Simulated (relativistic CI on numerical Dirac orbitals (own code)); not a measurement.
**Ra⁷²⁺: computed level list**

Computed by Dirac-Coulomb-Breit CI, orbitals from a KLI potential per configuration, QED by a radiative potential, unscaled Slater integrals (own radial code, finite nucleus).

Configuration list (outside the closed core [Ne]): 3s²3p⁴, 3s²3p³3d, 3s3p⁵, 3p⁶, 3s3p⁴3d, 3s3p³3d², 3p⁵3d, 3s²3p²3d4p, 3s²3p³4s, 3s3p³3d4s, 3p⁵4s, 3s²3p³4p, 3s²3p²3d², 3s²3p3d³, 3s3p²3d³, 3s²3p3d²4s, 3s²3p3d²4p, 3p⁴3d², 3p³3d³, 3p³3d²4s, 3p³3d²4p. Double excitations out of closed p, d and f shells are left out; levels of such configurations are missing from the list, as are those of other unlisted configurations, and high levels can miss mixing partners.

The lowest level is 3s²3p⁴ ³P2, with 67 % of that term; Hund's rules for 3s²3p⁴ give ³P with J = 2, in agreement.

```tsv
No.	Configuration	Term	J	E (10³ cm⁻¹)	%	jj configuration (%)
1	3s²3p⁴	³P	2	0.0	67	3p3/2^2 (100)
2	3s²3p⁴	¹S	0	202.0	65	3p3/2^2 (99)
3	3p³(2P°)3d	³D°	2	2368.8	32	3p3/2 3d3/2 (100)
4	3p³(2P°)3d	³D°	1	2460.5	35	3p3/2 3d3/2 (99)
5	3p³(2P°)3d	³F°	3	2461.6	27	3p3/2 3d3/2 (99)
6	3p³(2P°)3d	³P°	0	2462.3	64	3p3/2 3d3/2 (100)
7	3p³(2P°)3d	³F°	4	3850.2	51	3p3/2 3d5/2 (100)
8	3p³(2D°)3d	³D°	2	3935.3	34	3p3/2 3d5/2 (99)
9	3p³(2P°)3d	³D°	3	4116.2	46	3p3/2 3d5/2 (99)
10	3p³(4S°)3d	³D°	1	4236.7	33	3p3/2 3d5/2 (99)
11	3p²(1S)3d²(3F)	³F	2	4845.9	41	3p1/2^2 3d3/2^2 (100)
12	3p²(3P)3d²(1S)	³P	0	5109.9	59	3p1/2^2 3d3/2^2 (99)
13	3p²(1S)3d²(3F)	³F	3	6385.5	33	3p1/2^2 3d3/2 3d5/2 (99)
14	3p²(1S)3d²(3P)	³P	2	6496.9	23	3p1/2^2 3d3/2 3d5/2 (99)
15	3p²(1S)3d²(1G)	¹G	4	6543.1	26	3p1/2^2 3d3/2 3d5/2 (99)
16	3p²(1S)3d²(3P)	³P	1	6553.7	38	3p1/2^2 3d3/2 3d5/2 (99)
17	3s²3p⁴	³P	1	6582.7	99	3p1/2 3p3/2^3 (99)
18	3s²3p⁴	¹D	2	6674.7	67	3p1/2 3p3/2^3 (99)
19	3p²(1S)3d²(3F)	³F	4	8013.2	32	3p1/2^2 3d5/2^2 (99)
20	3p²(1S)3d²(3P)	³P	2	8112.3	22	3p1/2^2 3d5/2^2 (99)
21	3p²(3P)3d²(1S)	³P	0	8380.3	62	3p1/2^2 3d5/2^2 (98)
22	3s3p⁵	³P°	2	8550.1	84	3s 3p3/2^3 (84)
23	3s3p⁵	¹P°	1	8720.8	28	3p1/2 3p3/2^2 3d3/2 (54)
24	3p³(2D°)3d	³F°	2	8847.8	44	3p1/2 3p3/2^2 3d3/2 (98)
25	3p³(4S°)3d	⁵D°	0	8864.0	55	3p1/2 3p3/2^2 3d3/2 (99)
26	3p³(2D°)3d	³D°	1	8898.8	39	3p1/2 3p3/2^2 3d3/2 (77)
27	3p³(2D°)3d	³G°	3	8926.9	36	3p1/2 3p3/2^2 3d3/2 (99)
28	3p³(2D°)3d	³G°	4	8998.0	50	3p1/2 3p3/2^2 3d3/2 (100)
29	3p³(2P°)3d	³F°	2	9144.9	68	3p1/2 3p3/2^2 3d3/2 (98)
30	3p³(2D°)3d	³D°	3	9287.7	35	3p1/2 3p3/2^2 3d3/2 (99)
```

Energies count from the lowest computed level; ° marks odd parity. Percentages are summed over parent terms; the parents shown are those of the largest component, closed shells are left out there. Filled j subshells are mostly left out of the jj labels.

The mean weight of the leading LS term, summed over parents, in these 30 levels is 47 %, and that of the leading jj configuration (from the same eigenvectors) 96 %, so jj coupling describes them better and the LS labels are nominal.

At this charge energies of transitions that change n are usually good to better than 1 %, and those within a shell (Δn = 0) to a few per cent.

LS names give the leading component of a level, which can be under half, so a name can repeat, a term be missing and a line seem to break the LS rules.

Timing: the calculation behind this needed 2.7 s (wall time) on one thread of Arm Neoverse V1. The host was shared with other jobs, which can slow a run.
